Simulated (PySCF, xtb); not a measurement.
Al(H)2(OH)(MeCN) (C2H6AlNO), SMILES CC#N.[OH][AlH2] (of its parts, which are bonded in the computed structure), neutral, multiplicity 1.

xtb with GFN2-xTB at its own geometry gives an orbital gap of 2.24 eV and a dipole moment of 7.70 D.

Coordinates come from a PBE-D3(BJ)/def2-SVP optimisation. The structure was generated by enumeration; whether it is a known compound was not checked.

Question: What does PBE0/def2-TZVP in PySCF give? (An estimate is asked for; the answer gives what the named calculation found.)

Answer: gap 6.02 eV (levels -7.01 and -0.98 eV), dipole 8.33 D.
